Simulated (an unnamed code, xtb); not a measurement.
Isomers of CBrCuO in order of energy

3 gas-phase structures of CBrCuO, found in a search over its isomers (lower ones may exist). Each was relaxed with GFN2-xTB:

A. a singlet given by its coordinates
B. a singlet given by its coordinates
C. `O=[C]([Cu])Br`, a singlet

B (Å):

```csv
atom,x (Å),y (Å),z (Å)
C,-3.3999,-0.0209,-2.6214
Br,-0.1935,1.7688,-1.1768
Cu,-1.9558,0.7864,-1.9721
O,-4.3234,-0.5406,-3.0332
```

Close contacts (Å): C1–Cu3 1.78, C1–O4 1.14, Br2–Cu3 2.17.

A (Å):

```xyz
4

C    -3.6501   -1.3619    3.5624
Br   -1.0437    2.4186    1.6360
Cu   -2.1645    0.7941    2.4636
O    -3.0540   -0.4968    3.1218
```

Close contacts (Å): C1–O4 1.14, Br2–Cu3 2.14, Cu3–O4 1.70.

Question: Which do you expect lowest at r2SCAN-D4/def2-SVP//GFN2-xTB, and how would the others follow?

Answer: Calculated order at r2SCAN-D4/def2-SVP//GFN2-xTB: B (0.0), A (36.3), C (62.2) kcal/mol.

Energies above the lowest of each column, in kcal/mol; the last columns are at r2SCAN-D4/def2-SVP geometries and were run for some of them only (a dash: not run or not comparable):

```
structure  GFN2-xTB  HF/STO-3G  r2SCAN-D4/def2-SVP//GFN2-xTB  r2SCAN-D4/def2-SVP  CCSD(T)/def2-TZVP
        B       0.0        0.0                           0.0                 0.0                0.0
        A      16.9          –                          36.3                30.9               25.9
        C      46.3       32.0                          62.2                   –                  –
```

Every level run on B puts it lowest or level with the lowest. Some further structures that were screened fall inside this span and aren't listed. Frequencies (r2SCAN-D4/def2-SVP) were run for A, B alone. Large T1 diagnostics make some coupled-cluster values less sure.

Programs: unnamed code, xtb 6.7.1.

Wall times with 4 atoms in the input: unnamed code (11 runs), 1.4 to 51 s each. They ran on 2 threads of Arm Neoverse V2. The hosts were shared with other jobs. The unnamed code was a development build.
